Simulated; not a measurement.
Coupled-cluster diagnostics for C₇H₅⁺.

Geometry of the singlet (r2SCAN-D4/def2-SVP):

```xyz
12

C     0.9010    0.1113    0.8002
C     0.2257    0.2114    2.0306
C    -1.1770   -0.2921    0.6434
C     0.1782   -0.1461   -2.8772
C    -0.0753   -0.0274   -0.2661
C    -1.2122    0.2720    1.8608
C     0.0475   -0.1100   -1.5905
H    -0.0882    0.7184   -3.5024
H    -1.9979    0.4832    2.5870
H     1.9490   -0.1858    0.6932
H     0.5576   -1.0465   -3.3819
H     0.6914    0.0117    3.0029
```

Correlated methods freeze 7 core orbitals. Another isomer (singlet) lies 2.59 eV lower at PBE0-D4/def2-TZVP; other spin states weren't run for this one.

(1) Estimate the CCSD(T) correlation energy, the shares of MP2 and (T), T1 and the reference's ⟨S²⟩ for: charge 1, singlet, own geometry in def2-TZVP; and the rough time on 4 threads of Arm Neoverse V2 on a shared host.

## Answers

(1) 
```tsv
state	basis	correlation (eV)	MP2 share (%)	(T) share (%)	T1	⟨S²⟩ (pure)	wall time	remarks
charge 1, singlet, own geometry	def2-TZVP	-30.785	91.4	5.7	0.024	0.00 (0.00)	8.1 min	large T1 (0.024), restricted SCF unstable
```
Customary marks for T1 are 0.02 (closed shells), 0.045 (open shells) and about 0.05 (3d metals). T1 exceeds 0.02 in 1 of 1 rows and 0.045 in 0; the higher it lies, the less the single-reference result can be trusted.
